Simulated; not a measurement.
Species: the ytterbium ion Yb26+. Configuration: [Ar] 3d10 4s2 4p5.5 4d8 4f0.5 (fractional occupations, a model configuration). Method: Dirac Kohn-Sham, exchange-only LDA, spin-unpolarised, spherical densities, finite nucleus; open shells are shared between the two j in proportion to 2j + 1; Fermi nuclear charge, rms radius 5.3108 fm; computed with a radial shooting solver on a logarithmic mesh with Libxc functionals.

X-ray form factor f0, the Fourier transform of the density (f0(0) = 44):

| sin(theta)/lambda (1/angstrom) | f0 (electrons) |
|---|---|
| 0.05 | 43.906 |
| 0.1 | 43.628 |
| 0.15 | 43.169 |
| 0.2 | 42.542 |
| 0.25 | 41.757 |
| 0.3 | 40.832 |
| 0.4 | 38.635 |
| 0.5 | 36.109 |
| 0.6 | 33.423 |
| 0.8 | 28.150 |
| 1 | 23.662 |
| 1.25 | 19.557 |
| 1.5 | 16.818 |
| 2 | 13.190 |

Cost: the calculation behind this took 0.11 s of wall time on one thread (processor not recorded).
